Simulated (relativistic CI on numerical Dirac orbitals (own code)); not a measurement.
**Rg60+: computed level list**

Method of calculation: Dirac-Coulomb-Breit CI, orbitals from a KLI potential per configuration, model QED, unscaled Slater integrals (own radial code, finite nucleus).

Configuration list (outside the closed core [Ar] 3d10 4p6 4d10): 4s2 4f5, 4s2 4f4 5s, 4s2 4f3 5s2, 4s2 4f4 5p, 4s 4f6, 4s2 4f3 5s 5p, 4s2 4f3 5p2, 4s2 4f4 6s. Levels of other configurations are missing.

The lowest level is 4s2 4f5 4G°_5/2, with 34 % of that term; Hund's rules for 4s2 4f5 give 6H° with J = 5/2, of which the calculation keeps J, while another term leads.

```tsv
No.	Configuration	Term	J	E (cm⁻¹)	%	Next component (%)	Lifetime (s)
1	4s2 4f5	4G°	5/2	0	34	23 2F°	
2	4s2 4f5	4G°	7/2	285337	40	35 6H°	1.20e-06
3	4s2 4f5	6H°	5/2	300511	30	15 4D°	1.39e-06
4	4s2 4f5	4F°	3/2	309304	39	27 6F°	2.29e-06
5	4s2 4f5	4D°	1/2	331662	37	33 2P°	1.78e-03
6	4s2 4f5	2L°	15/2	332721	30	23 2K°	
7	4s2 4f5	2H°	9/2	348862	25	17 4I°	2.20e-04
8	4s2 4f5	2I°	11/2	362178	22	19 4I°	3.23e-02
9	4s2 4f5	2K°	13/2	369098	24	21 4L°	2.62e-03
10	4s2 4f5	2G°	7/2	393630	22	14 4F°	2.95e-05
11	4s2 4f5	2H°	9/2	421452	19	17 2G°	1.56e-04
12	4s2 4f5	2D°	5/2	441052	20	19 2F°	1.28e-05
13	4s2 4f5	2H°	11/2	455486	25	20 2I°	2.40e-04
14	4s2 4f5	4P°	3/2	465109	25	22 2P°	6.79e-05
15	4s2 4f5	4D°	7/2	581659	27	24 2F°	2.49e-05
16	4s2 4f5	6H°	9/2	604787	42	21 4G°	6.61e-07
17	4s2 4f5	6F°	5/2	619978	35	25 2F°	6.24e-07
18	4s2 4f5	4M°	15/2	625426	36	32 4I°	1.35e-06
19	4s2 4f5	6F°	7/2	630047	23	20 6H°	7.97e-07
20	4s2 4f5	4F°	3/2	634027	44	31 6F°	9.43e-07
21	4s2 4f5	6H°	11/2	634825	39	22 4K°	1.29e-06
22	4s2 4f5	2P°	1/2	637140	46	46 6F°	9.03e-07
23	4s2 4f5	4M°	17/2	642564	51	21 2L°	1.93e-06
24	4s2 4f5	4L°	13/2	642647	30	26 6H°	1.48e-06
25	4s2 4f5	4F°	5/2	661129	20	18 4P°	9.90e-07
26	4s2 4f5	4G°	7/2	670448	37	17 4H°	1.80e-06
27	4s2 4f5	4I°	9/2	674638	25	23 6F°	1.68e-06
28	4s2 4f5	2N°	21/2	677088	46	36 2O°	
29	4s2 4f5	2N°	19/2	679377	39	25 4M°	1.58e-03
30	4s2 4f5	4L°	15/2	679632	46	22 4K°	2.96e-06
31	4s2 4f5	4P°	3/2	686456	39	22 6P°	2.01e-06
32	4s2 4f5	2M°	17/2	687347	53	28 2L°	9.36e-04
33	4s2 4f5	4H°	9/2	687566	35	19 4G°	2.31e-06
34	4s2 4f5	4K°	13/2	691780	30	25 2K°	2.63e-06
35	4s2 4f5	2H°	11/2	692027	25	23 4I°	3.77e-06
36	4s2 4f5	2K°	13/2	700400	32	23 4K°	4.19e-06
37	4s2 4f5	4I°	9/2	712887	25	20 4F°	1.55e-06
38	4s2 4f5	4G°	11/2	714332	25	24 6F°	1.65e-06
39	4s2 4f5	4G°	5/2	720959	36	24 4F°	3.15e-06
40	4s2 4f5	2K°	15/2	728765	41	24 2L°	6.65e-06
41	4s2 4f5	2F°	7/2	735848	26	23 4F°	2.40e-06
42	4s2 4f5	4G°	5/2	745519	43	19 6P°	1.11e-06
43	4s2 4f5	2H°	11/2	745520	34	23 2I°	2.49e-06
44	4s2 4f5	4H°	7/2	755924	35	31 2G°	3.97e-06
45	4s2 4f5	2D°	3/2	756607	30	18 4F°	2.14e-06
46	4s2 4f5	2H°	11/2	763258	38	24 4H°	3.10e-06
47	4s2 4f5	2G°	9/2	768796	29	21 2H°	8.17e-06
48	4s2 4f5	2I°	13/2	770046	29	26 2K°	3.56e-06
49	4s2 4f5	2F°	7/2	770527	26	24 4G°	1.64e-06
50	4s2 4f5	2D°	5/2	771057	36	26 4F°	3.64e-06
51	4s2 4f5	4P°	1/2	808000	47	38 4D°	1.03e-06
52	4s2 4f5	4F°	3/2	815436	32	27 4D°	9.11e-07
53	4s2 4f5	4I°	9/2	822360	23	18 2H°	1.19e-06
54	4s2 4f5	6P°	7/2	827933	33	21 2G°	1.84e-06
55	4s2 4f5	4I°	13/2	829677	30	21 2I°	2.03e-06
56	4s2 4f5	2L°	17/2	845103	41	33 4K°	1.89e-05
57	4s2 4f5	2H°	11/2	853671	31	24 2I°	7.13e-06
58	4s2 4f5	2H°	9/2	865701	33	25 2G°	6.85e-06
59	4s2 4f5	2K°	15/2	882994	35	26 4I°	1.67e-05
60	4s2 4f5	2I°	13/2	895634	42	31 2K°	1.18e-05
61	4s2 4f5	2H°	11/2	897145	35	24 4H°	6.51e-06
62	4s2 4f5	2F°	7/2	901974	38	24 4F°	4.44e-06
63	4s2 4f5	4F°	9/2	902582	28	24 4G°	2.97e-06
64	4s2 4f5	4D°	5/2	902886	34	19 2F°	2.26e-06
65	4s2 4f5	4F°	5/2	917101	34	24 2F°	2.25e-06
66	4s2 4f5	2P°	3/2	930140	32	25 4D°	6.31e-06
67	4s2 4f5	6H°	15/2	944329	35	23 4M°	6.93e-07
68	4s2 4f5	6H°	11/2	944535	33	32 4I°	5.02e-07
69	4s2 4f5	4D°	1/2	953245	42	42 2P°	1.22e-05
70	4s2 4f5	6H°	13/2	954208	39	19 2K°	6.78e-07
```

Energies count from the lowest computed level; ° marks odd parity; lifetimes are radiative, by E1, M1, E2, M2 decay to levels of this space only; some are left blank where a channel outside the calculation adds to the decay or the decay crosses a small, uncertain gap.

The mean weight of the leading LS term, summed over parents, in these 70 levels is 33 %, and that of the leading jj configuration (from the same eigenvectors) 95 %, so jj coupling describes them better and the LS labels are nominal.

At this charge energies of transitions that change n are usually good to better than 1 %, and those within a shell (Δn = 0) to a few per cent.

LS names give the leading component of a level, which can be under half, so a name can repeat, a term be missing and a line seem to break the LS rules.

Run time: the calculation behind this took 1.6 s of wall time on one thread (processor not recorded).
